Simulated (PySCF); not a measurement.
Someone meant to run CASSCF(4,5)/STO-3G run with PySCF on C2H5Br2NSi, singlet, at a GFN2-xTB geometry.

The PySCF input:
```python
from pyscf import gto, scf, mcscf
import numpy

mol = gto.Mole()
mol.atom = '''
    C    -0.217567    2.002424   -2.198413
    C    -0.489154    0.721243   -2.014319
    Si    0.117450   -0.299491   -0.569224
    N     0.866740   -1.734678   -1.110487
    Br    1.426567    0.967390    0.730727
    Br   -1.560614   -0.997736    0.715141
    H     0.400393    2.564001   -1.514836
    H    -0.599295    2.552706   -3.043500
    H    -1.117338    0.202551   -2.725858
    H     0.917704   -2.552167   -0.526318
    H     1.619040   -1.711356   -1.775912
'''
mol.basis = 'sto-3g'
mol.charge = 0
mol.spin = 0
mol.verbose = 3
mol.build()

mf = scf.RHF(mol)
mf.kernel()
mc = mcscf.CASSCF(mf, 5, 4)
mc.fix_spin_(ss=0.0)
mc.max_cycle_macro = 1
mc.kernel()
occ = numpy.linalg.eigvalsh(mc.fcisolver.make_rdm1(mc.ci, mc.ncas, mc.nelecas))[::-1]
ss = mc.fcisolver.spin_square(mc.ci, mc.ncas, mc.nelecas)[0]
print('natural occupations', occ.round(4), ' <S^2>', round(ss, 4))
```

Output, abridged:

```
converged SCF energy = -5506.48674209533
CASSCF energy = -5506.49209399085
CASCI E = -5506.49209399085  E(CI) = -3.39768778159487  S^2 = 0.0000000
natural occupations [1.9990e+00 1.9898e+00 1.0500e-02 7.0000e-04 0.0000e+00]  <S^2> 0.0
```

Find the mistake and give the fix.

max_cycle_macro is too small. The CASSCF stops unconverged after one macro iteration, at -5506.49209 Eh. The lines shown give no warning ("converged" refers to the RHF step), so check `mc.converged`. Mend: leave the default.
```diff
 mc.fix_spin_(ss=0.0)
-mc.max_cycle_macro = 1
 mc.kernel()
```
The mended run converges to -5506.53833 Eh.
